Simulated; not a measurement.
Values are calculated unless marked as measured or tabulated.
All-electron atom: At37+ in [Kr] 4d10 4f2. Level of theory: Dirac Kohn-Sham, BLYP, spin-unpolarised, spherical densities, finite nucleus; open shells fill j = l - 1/2 first; Fermi nuclear charge, rms radius 5.5391 fm (a radial shooting solver on a logarithmic mesh with Libxc functionals).

X-ray form factor f0, the Fourier transform of the density (f0(0) = 48):

| sin(theta)/lambda (1/angstrom) | f0 (electrons) |
|---|---|
| 0.05 | 47.936 |
| 0.1 | 47.744 |
| 0.15 | 47.426 |
| 0.2 | 46.987 |
| 0.25 | 46.432 |
| 0.3 | 45.768 |
| 0.4 | 44.144 |
| 0.5 | 42.189 |
| 0.6 | 39.988 |
| 0.8 | 35.200 |
| 1 | 30.431 |
| 1.25 | 25.208 |
| 1.5 | 21.181 |
| 2 | 16.297 |

Cost: the calculation behind this took 0.12 s of wall time on one thread (processor not recorded).
